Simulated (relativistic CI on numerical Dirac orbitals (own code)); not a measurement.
Radial Dirac CI calculation of Ac III.

Command:

```sh
python run_levels.py task.json out
```

Input:

```
atom Ac  Z=89  charge=2  electrons=87
nucleus A=227  rms_radius_fm=5.6697
hamiltonian dirac-coulomb  breit=on  qed=on  c_scale=1
orbitals kli  potential=per-configuration
slater_scale -1
correlation none
mixing on
grid step=0.0125 r_max=107.9
scf mixing=0.4 start=green max_iterations=82 tolerance=2e-08 node_fill=0.05
configurations
  [Rn] 7s
  [Rn] 6d
  [Rn] 7p
  [Rn] 5f
  [Rn] 7d
end
```

Output:

```
SCF 1: [Rn] 7s
 iter      energy (Ha)   residual   last orbital (Ha)
    1    -25723.206511   2.81e+00     -0.81815
    2    -25757.746975   1.00e+00     -0.65205
    3    -25761.371474   3.12e-01     -0.60995
    4    -25761.653693   9.24e-02     -0.62178
    5    -25761.661483   4.25e-02     -0.61789
    6    -25761.659939   4.35e-03     -0.61239
    7    -25761.660720   6.18e-04     -0.61280
    8    -25761.660835   2.12e-04     -0.61285
    9    -25761.660813   1.23e-05     -0.61281
   10    -25761.660812   3.90e-06     -0.61281
   11    -25761.660811   9.47e-07     -0.61281
   12    -25761.660811   6.09e-08     -0.61281
   13    -25761.660811   2.13e-09     -0.61281
SCF 2: [Rn] 6d
 iter      energy (Ha)   residual   last orbital (Ha)
    1    -25722.747602   2.82e+00     -0.95718
    2    -25757.749496   1.00e+00     -0.63455
    3    -25761.350766   3.14e-01     -0.57716
    4    -25761.635310   9.19e-02     -0.60680
    5    -25761.643929   3.71e-02     -0.59964
    6    -25761.642691   4.83e-03     -0.59221
    7    -25761.643478   7.74e-04     -0.59322
    8    -25761.643601   1.21e-04     -0.59334
    9    -25761.643585   3.21e-05     -0.59331
   10    -25761.643589   1.66e-06     -0.59332
   11    -25761.643589   9.11e-08     -0.59332
   12    -25761.643589   4.35e-08     -0.59332
   13    -25761.643589   1.23e-09     -0.59332
SCF 3: [Rn] 7p
 iter      energy (Ha)   residual   last orbital (Ha)
    1    -25723.166416   2.80e+00     -0.57260
    2    -25757.583522   1.00e+00     -0.47638
      ... 22 steps not shown
SCF 5: [Rn] 7d
 iter      energy (Ha)   residual   last orbital (Ha)
    1    -25723.106256   2.80e+00     -0.36370
    2    -25757.415856   1.01e+00     -0.30898
    3    -25761.060983   3.09e-01     -0.29282
    4    -25761.343437   7.87e-02     -0.29636
    5    -25761.346877   1.45e-02     -0.29515
    6    -25761.346529   1.10e-03     -0.29469
    7    -25761.346633   2.08e-04     -0.29470
    8    -25761.346683   5.15e-05     -0.29470
    9    -25761.346679   2.21e-06     -0.29470
   10    -25761.346679   6.92e-07     -0.29470
   11    -25761.346679   1.16e-07     -0.29470
   12    -25761.346679   1.28e-08     -0.29470
orbital energies (Ha): 5p1/2 -8.0870  5p3/2 -6.5387  5d3/2 -3.5937  5d5/2 -3.3709  6s -2.0286  6p1/2 -1.4683  6p3/2 -1.2206  7s -0.6128
configuration averages (Ha): Dirac-Coulomb, Breit, QED
  7s                          -25761.660811   33.277606   23.261675
  6d                          -25761.643589   33.277044   23.260900
  7p                          -25761.511290   33.277732   23.261133
  5f                          -25761.506315   33.274640   23.260478
  7d                          -25761.346679   33.277353   23.261077
levels: no., configuration, term, J, E (cm-1), weight
   1 7s                     2S   1/2              0.0  1.00
   2 6d                     2D   3/2           2067.0  1.00
   3 6d                     2D   5/2           4428.9  1.00
   4 7p                     2P*  1/2          27802.6  1.00
   5 5f                     2F*  5/2          31843.7  1.00
   6 5f                     2F*  7/2          33856.8  1.00
   7 7p                     2P*  3/2          35185.6  1.00
   8 7d                     2D   3/2          68181.5  1.00
   9 7d                     2D   5/2          69144.4  1.00
lowest total energy -25705.121530 Ha
end: converged
```

Against the reference input this run has: Slater scale -1. The reference run ends at -25705.121530 Ha with Breit and QED terms. The iteration limit was 82 against 150. The change (Slater scale -1) leaves the energy and the levels as they were.

With so few configurations and no correlation, terms lie too far apart (by 10 to 50 % or more near neutrality), their order can be wrong, and levels of other configurations are missing. Levels that differ in their count of f electrons can be misplaced by tens of thousands of cm⁻¹.
